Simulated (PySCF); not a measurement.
CrFO$_{2}$, charge +1, singlet, at a GFN2-xTB geometry (such geometries of metal compounds can be far from the true shape) (the multiplicity is a formal guess).

Here is a job for PySCF.
```python
from pyscf import gto, scf, dft

mol = gto.M(
    atom='''
Cr    0.121426    0.189055    0.164597
O     1.300902   -0.481168   -0.580076
O    -0.535734   -0.807395    1.149547
F    -1.003952    0.641242   -0.945122
''',
    basis='6-31g*',
    charge=1,
    spin=0,
    verbose=4,
)

mf = dft.RKS(mol)
mf.xc = 'revpbe'
mf.grids.atom_grid = (99, 590)
mf.grids.prune = None
mf.kernel()
```

Q: What is the computed number of basis functions (REVPBE/6-31G* (PySCF))?

A: 76

Q: What is the computed total energy (REVPBE/6-31G*)?

A: -1294.2138 Eh

Q: Give the HOMO-LUMO gap at the level REVPBE/6-31G*.

A: 1.95 eV

Q: Estimate the nuclear repulsion energy that REVPBE/6-31G* returns for this input.

A: 243.5789 Eh

Q: What is the computed Mulliken (on the basis functions themselves) charges in atom order (REVPBE/6-31G*)?

A: Cr1 1.57, O2 -0.19, O3 -0.19, F4 -0.20

Q: Give the HOMO energy at the level REVPBE/6-31G*.

A: -15.48 eV
